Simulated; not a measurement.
C₁₂H₂₂N₂O₄V⁻, that is V(en)(acac)2 with one electron more. Charge -1, multiplicity 5. Geometry PBE-D4/def2-SVP, that of the neutral quartet; atoms count from 1.

| atom | x (Å) | y (Å) | z (Å) |
| --- | --- | --- | --- |
| V1 | 0.0360 | 0.0840 | 0.0512 |
| N2 | -0.7292 | 2.0026 | 0.8265 |
| C3 | 0.2758 | 2.5368 | 1.7627 |
| C4 | 1.6745 | 2.3307 | 1.1776 |
| N5 | 1.8923 | 0.8949 | 0.9266 |
| H6 | -0.9023 | 2.6422 | 0.0382 |
| H7 | -1.6286 | 1.8297 | 1.2925 |
| H8 | 0.1245 | 3.6120 | 2.0119 |
| H9 | 0.1825 | 1.9578 | 2.7050 |
| H10 | 1.7423 | 2.8458 | 0.1969 |
| H11 | 2.4370 | 2.7854 | 1.8505 |
| H12 | 2.1125 | 0.3801 | 1.7908 |
| H13 | 2.6615 | 0.7374 | 0.2638 |
| O14 | -1.7643 | -0.3313 | -0.6697 |
| C15 | -2.2510 | 0.0998 | -1.7851 |
| C16 | -3.6659 | -0.3446 | -2.0857 |
| C17 | -1.5659 | 0.9296 | -2.7084 |
| C18 | -0.2261 | 1.3723 | -2.5900 |
| C19 | 0.3931 | 2.2081 | -3.6895 |
| O20 | 0.5520 | 1.0940 | -1.5947 |
| H21 | -4.0887 | 0.1412 | -2.9859 |
| H22 | -3.6882 | -1.4463 | -2.2342 |
| H23 | -4.3192 | -0.1354 | -1.2125 |
| H24 | -2.1125 | 1.2259 | -3.6153 |
| H25 | -0.3415 | 2.5205 | -4.4567 |
| H26 | 1.2010 | 1.6304 | -4.1903 |
| H27 | 0.8757 | 3.1114 | -3.2581 |
| O28 | -0.3657 | -0.6364 | 1.8713 |
| C29 | 0.0746 | -1.7491 | 2.3623 |
| C30 | -0.3301 | -2.0379 | 3.7918 |
| C31 | 0.8621 | -2.6844 | 1.6481 |
| C32 | 1.2650 | -2.5680 | 0.2938 |
| C33 | 2.0533 | -3.6873 | -0.3510 |
| O34 | 1.0109 | -1.5614 | -0.4735 |
| H35 | 0.1666 | -2.9367 | 4.2056 |
| H36 | -0.1000 | -1.1640 | 4.4385 |
| H37 | -1.4310 | -2.1873 | 3.8473 |
| H38 | 1.1579 | -3.5997 | 2.1807 |
| H39 | 2.3475 | -4.4768 | 0.3661 |
| H40 | 2.9619 | -3.2754 | -0.8382 |
| H41 | 1.4496 | -4.1507 | -1.1609 |

Single mean-field runs in def2-TZVP are fitted with def2-universal-jkfit. The highest occupied level of the charge -1 quintet lies above zero (up to 1.72 eV). By energy differences it is unbound by 0.47 eV (vertical, against the charge 0 quartet, at PBE0-D4/def2-TZVP) and held by the finite basis. At PBE0-D4/def2-TZVP a triplet of charge -1 lies 0.10 eV below the quintet at the same geometry.

**Question.** Estimate the Mulliken populations of the heavy atoms from the PBE0/def2-TZVP orbitals of the program.

**Answer.** 
```tsv
atom	charge (e)	spin (α − β)	d electrons
V1	0.69	2.76	3.55
N2	-0.43	-0.04	–
C3	-0.12	0.00	–
C4	-0.12	0.00	–
N5	-0.43	-0.04	–
O14	-0.49	0.02	–
C15	0.38	0.36	–
C16	-0.39	-0.04	–
C17	-0.48	-0.16	–
C18	0.35	0.35	–
C19	-0.40	-0.04	–
O20	-0.53	0.04	–
O28	-0.53	0.04	–
C29	0.35	0.35	–
C30	-0.40	-0.04	–
C31	-0.48	-0.16	–
C32	0.38	0.36	–
C33	-0.39	-0.04	–
O34	-0.49	0.02	–
```
Mulliken values depend strongly on the basis.

**Question.** Where does the spin sit?

**Answer.** Summed by element: V 2.76, N -0.08, C 0.95, H 0.26, O 0.12, of 4 unpaired in all. Largest on single atoms: V1 2.76, C15 0.36, C32 0.36.

**Question.** And the Mayer bond orders between heavy atoms (over 0.3)?

**Answer.** V1–O14 0.63 (1.98 Å); V1–O20 0.51 (2.00 Å); V1–O28 0.51 (2.00 Å); V1–O34 0.63 (1.98 Å); N2–C3 1.01 (1.47 Å); C3–C4 1.02 (1.53 Å); C4–N5 1.01 (1.47 Å); O14–C15 1.24 (1.29 Å); C15–C16 0.99 (1.51 Å); C15–C17 1.36 (1.42 Å); C17–C18 1.39 (1.42 Å); C18–C19 0.99 (1.51 Å); C18–O20 1.28 (1.29 Å); O28–C29 1.28 (1.29 Å); C29–C30 0.99 (1.51 Å); C29–C31 1.39 (1.42 Å); C31–C32 1.36 (1.42 Å); C32–C33 0.99 (1.51 Å); C32–O34 1.24 (1.29 Å).
